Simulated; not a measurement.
Reaction (ligand exchange at the Si–O bond): `CCO[SiH3]` + `N[SiH](N)O` → `N[SiH](N)O[SiH3]` + ethanol

Computed with an electronic-structure code on PBE0-D4/def2-TZVP structures; ΔE is electronic, products minus reactants. CCSD(T)/CBS is the MP2 limit (def2-TZVPP, def2-QZVPP) plus CCSD(T) − MP2 in def2-TZVPP, frozen cores. DFT in def2-TZVPP. Each species was taken in one conformer, which may not be the lowest.

`CCO[SiH3]`:

Z-matrix (Å, degrees):
```
C
C 1 1.508
H 1 1.092 2 110.5
H 1 1.093 2 110.4 3 120.1
H 1 1.092 2 110.5 3 -119.9
O 2 1.416 1 109.3 3 59.9
H 2 1.098 1 110.3 3 -60.9
H 2 1.099 1 110.3 3 -179.2
Si 6 1.642 2 122.3 1 -180.0
H 9 1.491 6 111.0 2 59.9
H 9 1.481 6 106.6 2 -180.0
H 9 1.491 6 111.0 2 -59.9
```

`N[SiH](N)O`:

Z-matrix (Å, degrees):
```
Si
N 1 1.706
O 1 1.648 2 119.3
N 1 1.713 2 104.7 3 119.0
H 1 1.482 2 106.1 3 -114.4
H 2 1.007 1 121.6 3 -73.1
H 2 1.006 1 120.9 3 78.5
H 3 0.959 1 116.3 2 67.1
H 4 1.007 1 119.8 2 -170.5
H 4 1.007 1 119.6 2 45.7
```

`N[SiH](N)O[SiH3]`:

```xyz
13

N    -0.514   -1.623    0.606
Si   -0.752   -0.412   -0.576
N    -1.950    0.623    0.047
O     0.735    0.229   -0.850
Si    1.982    0.877   -0.017
H     0.295   -2.221    0.568
H    -1.305   -2.097    1.010
H    -1.229   -0.821   -1.919
H    -2.488    1.219   -0.558
H    -1.902    0.982    0.987
H     1.494    1.762    1.075
H     2.810    1.675   -0.956
H     2.824   -0.193    0.581
```

`CCO`:

Cartesian coordinates in Å:
```
C 0.157 -0.242 -0.866
C -0.416 0.340 0.407
O 0.045 -0.320 1.569
H -0.259 0.259 -1.744
H -0.067 -1.308 -0.937
H 1.245 -0.119 -0.900
H -1.503 0.226 0.419
H -0.205 1.417 0.461
H 1.003 -0.253 1.592
```

```json
{"level": "PBE0-D4", "ΔE (kJ/mol)": "-16.7"}
{"level": "ωB97M-V", "ΔE (kJ/mol)": "-15.8"}
{"level": "r2SCAN", "ΔE (kJ/mol)": "-15.5"}
{"level": "CCSD/def2-TZVPP", "ΔE (kJ/mol)": "-17.0"}
```

(1) What does CCSD(T)/CBS give? (Estimate.)

Largest T1 diagnostic among the species: 0.011.

Answers

(1) Computed: -16.5 kJ/mol. The listed levels differ from it by -0.2, 0.7, 1.0, -0.5 kJ/mol.

In def2-TZVPP, CCSD(T) changes the Hartree–Fock value by +3.9 kJ/mol (the triples alone add +0.8 kJ/mol) and MP2 changes it by +5.2 kJ/mol.

CCSD(T)/CBS has its own doubt, a few kJ/mol and more with outer-core shells, so smaller differences from it don't rank the levels.

Wall times of runs on species here (9 to 13 atoms): PBE0-D4/def2-TZVPP single point (4 runs), 1.8 to 3.6 s each on 2 to 4 threads, plus one NVIDIA H100 GPU for one of the runs; wB97M-V/def2-TZVPP single point (4 runs), 2.9 to 15 s each on 2 to 4 threads, plus one NVIDIA H100 GPU for one of the runs; PBE0-D4/def2-TZVP relaxation (4 runs), 14 to 48 s each on 2 to 4 threads, plus one NVIDIA H100 GPU for one of the runs; PBE0-D4/def2-TZVP vibrational analysis (3 runs), 63 s to 2.7 min each on 2 to 4 threads. They ran on AMD EPYC 7R13 or Arm Neoverse V1 (where recorded). Some hosts and some GPUs were shared, so the times are rough. The program was a development build.
